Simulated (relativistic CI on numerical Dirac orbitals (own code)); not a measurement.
**Forbidden transitions in Md⁷²⁺**

Calculated at this level of theory: Dirac-Coulomb-Breit CI, separate exchange-only KLI orbitals for each configuration, model QED, unscaled Slater integrals (own radial code, finite nucleus).

CI space (outside the closed core [Ar]): 3d10.4s, 3d10.4p, 3d10.4d, 3d10.4f, 3d10.5s, 3d10.5p, 3d10.5d, 3d10.5f, 3d10.5g, 3d9.4p2, 3d9.4s2, 3d8.4s.4p2, 3d10.6s, 3d9.4p.4d, 3d10.6p, 3d9.4s.4p. Levels of other configurations are missing.

| λ vac (Å) | Lower | Upper | Type | A (s⁻¹) | gf | Branching (%) |
| --- | --- | --- | --- | --- | --- | --- |
| 2.6763 | 3d10.4p 2P°_3/2 [3] | 3d9.4p.4d 2P°_1/2 [166] | E2 | 6.48e+10 | 1.39e-04 | n/a |
| 2.6876 | 3d10.4p 2P°_1/2 [2] | 3d9.4p.4d 4F°_5/2 [98] | E2 | 4.83e+10 | 3.14e-04 | n/a |
| 2.6937 | 3d10.4p 2P°_3/2 [3] | 3d9.4p.4d 4F°_7/2 [156] | E2 | 5.91e+10 | 5.14e-04 | n/a |
| 2.8539 | 3d10.4p 2P°_3/2 [3] | 3d9.4p.4d 2P°_3/2 [138] | E2 | 2.17e+11 | 1.06e-03 | n/a |
| 2.8610 | 3d10.4p 2P°_3/2 [3] | 3d9.4p.4d 2P°_1/2 [134] | E2 | 1.88e+11 | 4.61e-04 | n/a |
| 2.8659 | 3d10.4p 2P°_1/2 [2] | 3d9.4p.4d 2F°_5/2 [78] | E2 | 2.60e+11 | 1.92e-03 | n/a |
| 2.8672 | 3d10.4p 2P°_1/2 [2] | 3d9.4p.4d 2P°_3/2 [76] | E2 | 2.71e+11 | 1.34e-03 | n/a |
| 2.8683 | 3d10.4p 2P°_3/2 [3] | 3d9.4p.4d 2P°_1/2 [131] | E2 | 9.04e+10 | 2.23e-04 | n/a |
| 2.8699 | 3d10.4p 2P°_3/2 [3] | 3d9.4p.4d 2D°_5/2 [129] | E2 | 1.77e+11 | 1.31e-03 | n/a |
| 2.8744 | 3d10.4p 2P°_3/2 [3] | 3d9.4p.4d 2F°_7/2 [127] | E2 | 1.27e+11 | 1.26e-03 | n/a |
| 2.9529 | 3d10.4p 2P°_1/2 [2] | 3d9.4p.4d 4F°_5/2 [58] | E2 | 4.17e+10 | 3.27e-04 | n/a |
| 3.4902 | 3d10.4s 2S_1/2 [1] | 3d9.4s2 2D_3/2 [22] | E2 | 5.82e+10 | 4.25e-04 | 36.0 |
| 3.4992 | 3d10.4p 2P°_1/2 [2] | 3d9.4s.4p 2F°_5/2 [27] | E2 | 4.76e+10 | 5.25e-04 | 46.1 |
| 3.5038 | 3d10.4p 2P°_3/2 [3] | 3d9.4s.4p 4D°_5/2 [51] | E2 | 2.21e+10 | 2.44e-04 | 18.1 |
| 3.5067 | 3d10.4p 2P°_3/2 [3] | 3d9.4s.4p 2F°_7/2 [50] | E2 | 4.82e+10 | 7.10e-04 | 81.6 |
| 3.8030 | 3d10.4s 2S_1/2 [1] | 3d9.4s2 2D_5/2 [17] | E2 | 4.93e+10 | 6.41e-04 | 96.9 |
| 3.8109 | 3d10.4p 2P°_1/2 [2] | 3d9.4s.4p 2P°_3/2 [21] | E2 | 5.85e+10 | 5.10e-04 | 50.4 |
| 3.8125 | 3d10.4p 2P°_1/2 [2] | 3d9.4s.4p 2F°_5/2 [20] | E2 | 4.38e+10 | 5.72e-04 | 47.8 |
| 3.8184 | 3d10.4p 2P°_3/2 [3] | 3d9.4s.4p 4D°_7/2 [35] | E2 | 2.54e+10 | 4.44e-04 | 40.1 |
| 3.8199 | 3d10.4p 2P°_3/2 [3] | 3d9.4s.4p 2D°_5/2 [33] | E2 | 3.07e+10 | 4.03e-04 | 14.2 |

Terms are leading LS components. Brackets give the number of a level in order of energy, since labels repeat. The list gives strong lines, with weight on those to low levels, among the lowest 168 of 379 levels, so that lines to higher ones, which can be the strongest, are missing. Levels whose partners in the same complex of configurations lie outside the list can be far off, and so can their lines. Rates are taken at the computed energies, electric ones in the length gauge.

At this charge energies of transitions that change n are usually good to better than 1 %, and those within a shell (Δn = 0) to a few per cent.

LS names give the leading component of a level, which can be under half, so a name can repeat, a term be missing and a line seem to break the LS rules.

Run time: the calculation behind this took 1.5 s (wall time) on one thread (processor not recorded).
